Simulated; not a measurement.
Neutral curium, 96 electrons, occupied as [Rn] 5f7 6d1 7s2.

Method: scalar-relativistic Kohn-Sham, LDA (Slater exchange, Perdew-Wang correlation), spin-polarised, spherical densities, finite nucleus; open shells are filled with parallel spins first (spin-orbit coupling, left out, can overturn this in heavy ions); Fermi nuclear charge, rms radius 5.8153 fm; computed with a radial shooting solver on a logarithmic mesh with Libxc functionals.

Energy parts (hartree):
part                       energy
total                 -31184.3269
kinetic                37302.1036
electron-nucleus      -79523.6236
Hartree                11532.1280
exchange-correlation    -494.9349

Orbitals (lengths in bohr, moments of r in powers of bohr; r(90%) holds 90 % of the orbital's charge):
orbital  occ.  eigenvalue (hartree)  r(90%)
1s up       1             -4726.266  0.0238
1s down     1             -4726.266  0.0238
2s up       1             -898.6184  0.0841
2s down     1             -898.6162  0.0841
2p up       3             -735.7566  0.0830
2p down     3             -735.7546  0.0830
3s up       1             -230.0983   0.204
3s down     1             -230.0686   0.204
3p up       3             -185.3324   0.215
3p down     3             -185.3015   0.215
3d up       5             -148.8367   0.203
3d down     5             -148.8115   0.203
4s up       1             -60.13926   0.428
4s down     1             -60.11699   0.428
4p up       3             -45.53132   0.467
4p down     3             -45.51061   0.467
4d up       5             -31.66667   0.495
4d down     5             -31.64386   0.495
4f up       7             -17.28771   0.505
4f down     7             -17.25606   0.505
5s up       1             -13.75055   0.865
5s down     1             -13.65243   0.863
5p up       3              -9.12728   0.985
5p down     3              -9.00511   0.982
5d up       5              -4.49224    1.17
5d down     5              -4.34950    1.17
5f up       7              -0.30202    1.95
5f down     0              -0.16108    2.07
6s up       1              -2.10821    1.90
6s down     1              -1.97124    1.92
6p up       3              -0.99588    2.42
6p down     3              -0.88958    2.48
6d up       1              -0.09576    4.86
6d down     0              -0.05290    5.81
7s up       1              -0.18195    5.48
7s down     1              -0.15497    5.81

The highest occupied level is 6d up at -2.606 eV. The configuration is held as typed, so some empty levels lie below it. The electron density at the nucleus is 9.607e+06 e/bohr^3 (large components only). The density falls to 0.001 e/bohr^3 at r = 5.19 bohr. For comparison, the ionisation energy in NIST's Atomic Spectra Database is 5.992 eV (measured). In exact Kohn-Sham theory the highest level is minus the ionisation energy, but local and semilocal functionals leave it too shallow, through self-interaction and a potential that decays too fast; potentials with the right tail come closer. The spin density at the nucleus is 1.51 e/bohr^3 (1s 0.05, 2s -4.56, 3s -18.81, 4s 13.85, 5s -76.22, 6s 56.05, 7s 31.16).

The calculation behind this took 0.51 s of wall time on one thread (processor not recorded).
